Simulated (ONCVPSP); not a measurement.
## Before and after: ONCV potential for Es

- Element: einsteinium
- Generator: ONCVPSP 4.0.1
- Type: optimised norm-conserving Vanderbilt (ONCV)
- Functional: revPBE
- Relativity: scalar-relativistic
- Frozen core: [Xe] 4f14 5d10
- Valence charge: 21
- Reference configuration: 5f11 6s2 6p6 7s1.5 (charge +0.5)
- Partial waves: 6s+7s: rc 2.40 bohr, ncon 4, nbas 7, qcut 4.7 1/bohr, 2 projectors; 6p: rc 2.55 bohr, ncon 4, nbas 7, qcut 5.7 1/bohr, 2 projectors, debl 1.4 Ha; d scattering state at 0.43 Ha: rc 2.00 bohr, ncon 4, nbas 8, qcut 5.3 1/bohr, 2 projectors, debl 3 Ha; 5f: rc 1.15 bohr, ncon 4, nbas 8, qcut 15.4 1/bohr, 1 projector
- Local potential: polynomial inside 0.75 bohr (lpopt 3, dvloc0 1 Ha)
- Core correction: none

In the d channel the program set the typed energies aside and used 0.050, 3.050 Ha.

Change: local potential polynomial inside 0.75 bohr (lpopt 3, dvloc0 7 Ha).

Cutoffs: the cutoffs (Ha) at which the residual kinetic energy of the hardest occupied pseudo-wave falls to 1 and 0.1 mHa per electron; they do not see the model core or the augmentation charge, which bear on the density cutoff. Errors are all-electron minus pseudo energies relative to the spin-unpolarised reference configuration.

Problem. How do hardness, ghosts and transferability respond?

Solution. The potential gets neither clearly harder nor softer (83 Ha and 95 Ha → 83 Ha and 95 Ha); the bound ghosts move from d, p, s to p, s; the lowest positive-energy flag moves from s at 69.3 eV to d at 16.0 eV; of the 4 tests that both files solve, the error grows in 0 and shrinks in 1 by more than 15 % and 0.3 meV (median size 2.5 → 2.5 meV); the range in which the d phases agree narrows (upper end 4.8 → 0.6). In the separable form a ghost depends on how the local part lies against the semilocal potential of the channel, so the choice of the local part can create or remove one.

```csv
quantity,base,changed
"cutoff, loose",83 Ha,83 Ha
"cutoff, tight",95 Ha,95 Ha
bound ghosts,"s, p, d","s, p"
GHOST(+) flags under 300 eV,s at 69.3 eV,d at 16.0 eV
"error for 5f11 6s2 6p6 7s2, meV [ΔE -2.61 eV]",+2.1,+2.1
"error for 5f11 6s2 6p6 7s1, meV [ΔE 3.95 eV]",-2.9,-2.9
"error for 5f11 6s2 6p6 7s0, meV [ΔE 16.29 eV]",-9.8,-9.8
"error for 5f11 6s2 6p6 6d0.5 7s1.5, meV [ΔE -0.93 eV]",-1.0,-0.3
s: phases at 2.44 bohr within 0.05 rad from the reference energy up to (Ha; the scan ends near 5),2.1,2.6
p: phases at 2.59 bohr within 0.05 rad from the reference energy up to (Ha; the scan ends near 5),4.1,4.3
d: phases at 2.03 bohr within 0.05 rad from the reference energy up to (Ha; the scan ends near 5),4.8,0.6
f: phases at 1.17 bohr within 0.05 rad from the reference energy up to (Ha; the scan ends near 5),to the end of the scan,to the end of the scan
```

 A true bound ghost makes a file unfit for plane-wave use even where its test errors are small: the radial tests pick states by their node count and pass the ghost by.

Cost: of two timed runs behind this, the shorter took 6.1 s of wall time and the longer 6.4 s, on one thread (processor not recorded).
